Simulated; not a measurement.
Reactions of CH$_{6}$GeSSi (`[GeH3][SiH]1CS1`).

Computed with an electronic-structure code on PBE0-D4/def2-TZVP structures; ΔE is electronic, products minus reactants. CBS: MP2 limit from def2 TZ/QZ plus the TZ coupled-cluster correction, frozen cores. This one scheme is used for every species. Functionals use def2-TZVPP. Elements past krypton have def2 core potentials. For As, Ge, I outer-core shells are correlated without core-valence functions, which leaves a few kJ/mol of doubt a bond. Scalar relativity is left out up to krypton. One conformer a species, not always the lowest.

| reaction | B2PLYP (eV) | r2SCAN-D4 (eV) | CCSD(T)/CBS(def2) (eV) |
| --- | --- | --- | --- |
| `[GeH3][SiH]1CS1` + `N[SiH2]CO` → `O[SiH]1CS1` + `N[SiH2][CH2][GeH3]` | -1.86 | -1.80 | -1.89 |
| `[GeH3][SiH]1CS1` + `C[SiH2]C` → `C[SiH]1CS1` + `C[SiH2][GeH3]` | -0.01 | -0.02 | 0.00 |
| `[GeH3][SiH]1CS1` + trichlorosilane → `Cl[SiH]1CS1` + `Cl[SiH](Cl)[GeH3]` | 0.08 | 0.09 | 0.10 |
| `[GeH3][SiH]1CS1` + H₂ → `C1[SiH2]S1` + GeH₄ | -0.04 | 0.07 | 0.05 |
| `[GeH3][SiH]1CS1` + HI → `I[SiH]1CS1` + GeH₄ | -0.68 | -0.67 | -0.69 |
| `[GeH3][SiH]1CS1` + `CCl` → `C1[SiH2]S1` + `Cl[CH2][GeH3]` | 0.46 | 0.52 | 0.46 |
| `[GeH3][SiH]1CS1` → `[SiH3][GeH]1[CH2][S]1` | 0.21 | 0.28 | 0.18 |
| `[GeH3][SiH]1CS1` + `CBP` → `P[SiH]1CS1` + `C[BH][GeH3]` | 0.38 | 0.39 | 0.35 |
| `[GeH3][SiH]1CS1` + `O[AsH2]` → `O[AsH][GeH3]` + `C1[SiH2]S1` | -0.13 | -0.09 | -0.08 |
| `[GeH3][SiH]1CS1` → `S[SiH]1[CH2][GeH2]1` | 0.22 | 0.20 | 0.18 |

Largest T1 diagnostic: 0.015, for `CBP`.

Wall-clock times of runs on species here (2 to 13 atoms): PBE0-D4/def2-TZVPP single point (24 runs), 0.05 to 8.5 s each; r2SCAN-D4/def2-TZVPP single point (24 runs), 0.2 to 14 s each; CCSD(T)/def2-TZVPP single point (24 runs), 0.1 s to 7.9 min each; PBE0-D4/def2-TZVP vibrational analysis (20 runs), 0.15 s to 4.6 min each. They ran on 2 to 4 threads of various AMD EPYC, Arm Neoverse and Intel Xeon processors (where recorded). Some hosts were shared, and the program was a development build.
